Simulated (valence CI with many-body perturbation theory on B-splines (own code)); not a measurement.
# Level structure of Ts112+

Computed by relativistic CI+MBPT: three valence electrons over a frozen Dirac-Fock core [He], a basis of 11 s, 11 p, 10 d, 8 f, 5 g, 2 h functions for each j, with the one-electron correlation potential Σ1 (screened to all orders), the two-electron term Σ2, the three-electron term Σ3, Breit, model QED; selected single and double excitations, second order for the rest, scaled by the run's own slope (own B-spline code, finite nucleus).

The last digits are not significant, and no measured levels were compared; by estimate large intervals hold to a few tenths of a per cent, small ones and those within an open d or f shell to about a per cent. The start configuration was taken from a lighter ion of the sequence.

Levels 1 to 45 of 241, with energies above the lowest level, (2s^2 2p1/2) J=1/2. "Leading %" is the weight of the configuration and term that name the level; weights of strongly mixed levels are sums over their largest components and can fall short. In the jj column 3d3/2^4 stands for four electrons in 3d with j = 3/2. Lifetimes count E1, E2, E3, M1 and M2 decay at the calculated energies, and are blank where another channel may lead or the interval is too uncertain; long ones can be off by a factor of two.

```tsv
No.	Configuration	Term	J	E (eV)	Leading %	Lifetime	g	Second component	Leading jj
1	2s2 2p	2P°	1/2	0	100		0.503		2s^2 2p1/2 (100 %)
2	2s 2p2	4P	1/2	427	45	43.7 ps	1.859	33 % 2s 2p2 2S	2s 2p1/2^2 (100 %)
3	2s2 2p	2P°	3/2	14768	98	22.1 fs	1.237		2s^2 2p3/2 (98 %)
4	2s 2p2	4P	3/2	14976	89	38.0 fs	1.553	7 % 2s 2p2 2D	2s 2p1/2 2p3/2 (100 %)
5	2s 2p2	2D	5/2	15004	66	1.13 ps	1.214	34 % 2s 2p2 4P	2s 2p1/2 2p3/2 (100 %)
6	2s 2p2	2D	3/2	15173	60	457 as	0.906	39 % 2s 2p2 2P	2s 2p1/2 2p3/2 (100 %)
7	2s 2p2	2P	1/2	15181	67	443 as	1.274	33 % 2s 2p2 4P	2s 2p1/2 2p3/2 (100 %)
8	2p3	2P°	3/2	15600	49	620 as	1.240	27 % 2p3 2D°	2p1/2^2 2p3/2 (98 %)
9	2s 2p2	4P	5/2	29797	66	1.80 fs	1.357	34 % 2s 2p2 2D	2s 2p3/2^2 (100 %)
10	2s 2p2	2S	1/2	30021	67	575 as	1.839	22 % 2s 2p2 4P	2s 2p3/2^2 (100 %)
11	2s 2p2	2P	3/2	30025	56	296 as	1.116	33 % 2s 2p2 2D	2s 2p3/2^2 (100 %)
12	2p3	4S°	3/2	30250	56	300 as	1.384	44 % 2p3 2D°	2p1/2 2p3/2^2 (100 %)
13	2p3	2D°	5/2	30256	100	305 as	1.091		2p1/2 2p3/2^2 (100 %)
14	2p3	2P°	1/2	30386	100	294 as	0.503		2p1/2 2p3/2^2 (100 %)
15	2s2 3s	2S	1/2	35627	96	302 as	1.934		2s^2 3s (96 %)
16	2s2 3p	2P°	1/2	35741	86	2.39 fs	0.648	6 % 2s 2p 3s 2P°	2s^2 3p1/2 (86 %)
17	2s 2p 3s	4P°	1/2	35820	86	320 as	2.295	11 % 2s 2p 3s 2P°	2s 2p1/2 3s (96 %)
18	2s 2p 3s	4P°	3/2	35843	56	293 as	1.431	44 % 2s 2p 3s 2P°	2s 2p1/2 3s (100 %)
19	2s 2p 3p	4D	1/2	35901	73	532 as	0.167	22 % 2s 2p 3p 2P	2s 2p1/2 3p1/2 (100 %)
20	2s 2p 3p	4D	3/2	35921	37	194 as	0.985	37 % 2s 2p 3p 2D	2s 2p1/2 3p1/2 (100 %)
21	2s 2p 3s	2P°	1/2	35946	93	347 as	0.516	6 % 2s2 3p 2P°	2s 2p1/2 3s (94 %)
22	2s 2p 3p	4P	1/2	36073	43	287 as	1.807	32 % 2s 2p 3p 2S	2s 2p1/2 3p1/2 (98 %)
23	2p2 3s	4P	1/2	36339	43	349 as	1.938	31 % 2p2 3s 2S	2p1/2^2 3s (95 %)
24	2p2 3p	2P°	1/2	36401	48	132 as	0.600	36 % 2p2 3p 4D°	2p1/2^2 3p1/2 (96 %)
25	2s2 3p	2P°	3/2	40111	96	2.35 fs	1.291		2s^2 3p3/2 (96 %)
26	2s2 3d	2D	3/2	40202	94	70.9 as	0.761		2s^2 3d3/2 (94 %)
27	2s 2p 3p	4P	3/2	40298	35	2.00 fs	1.413	24 % 2s 2p 3p 4D	2s 2p1/2 3p3/2 (100 %)
28	2s 2p 3p	2D	5/2	40324	44	3.07 fs	1.246	40 % 2s 2p 3p 4D	2s 2p1/2 3p3/2 (100 %)
29	2s 2p 3p	2D	3/2	40343	45	1.17 fs	1.133	26 % 2s 2p 3p 2P	2s 2p1/2 3p3/2 (98 %)
30	2s 2p 3p	2P	1/2	40348	44	485 as	1.366	22 % 2s 2p 3p 2S	2s 2p1/2 3p3/2 (100 %)
31	2s 2p 3d	4F°	3/2	40377	64	229 as	0.592	15 % 2s 2p 3d 2D°	2s 2p1/2 3d3/2 (100 %)
32	2s 2p 3d	2F°	5/2	40404	40	453 as	0.926	34 % 2s 2p 3d 4F°	2s 2p1/2 3d3/2 (100 %)
33	2s 2p 3d	2P°	3/2	40424	29	65.0 as	1.036	27 % 2s 2p 3d 2D°	2s 2p1/2 3d3/2 (100 %)
34	2s 2p 3d	4D°	1/2	40432	51	58.6 as	0.475	44 % 2s 2p 3d 2P°	2s 2p1/2 3d3/2 (100 %)
35	2p2 3p	2P°	3/2	40786	37	859 as	1.290	18 % 2p2 3p 4D°	2p1/2^2 3p3/2 (96 %)
36	2p2 3d	2D	3/2	40856	44	378 as	0.756	30 % 2p2 3d 4F	2p1/2^2 3d3/2 (96 %)
37	2s2 3d	2D	5/2	41045	96	95.4 as	1.161		2s^2 3d5/2 (96 %)
38	2s 2p 3d	4P°	5/2	41219	34	95.3 as	1.286	32 % 2s 2p 3d 4D°	2s 2p1/2 3d5/2 (100 %)
39	2s 2p 3d	2F°	7/2	41247	44	96.2 as	1.166	34 % 2s 2p 3d 4F°	2s 2p1/2 3d5/2 (100 %)
40	2s 2p 3d	2F°	5/2	41265	44	93.8 as	1.035	28 % 2s 2p 3d 2D°	2s 2p1/2 3d5/2 (100 %)
41	2s 2p 3d	2P°	3/2	41273	40	93.0 as	1.152	29 % 2s 2p 3d 2D°	2s 2p1/2 3d5/2 (100 %)
42	2p2 3d	2D	5/2	41700	39	94.4 as	1.161	17 % 2p2 3d 4D	2p1/2^2 3d5/2 (96 %)
43	2p3	2P°	3/2	45186	50	199 as	1.235	28 % 2p3 2D°	2p3/2^3 (100 %)
44	2s2 4s	2S	1/2	47375	96	474 as	1.967		2s^2 4s (96 %)
45	2s2 4p	2P°	1/2	47416	95	758 as	0.634		2s^2 4p1/2 (95 %)
```

The ionisation energy to 2s2 1S_0 of the next ion comes out as 60758 eV. All 241 levels together are meant to be complete up to 56301 eV.

Cost: the run behind this took 1.9 min on one thread of Arm Neoverse V2. The host was shared with other jobs.
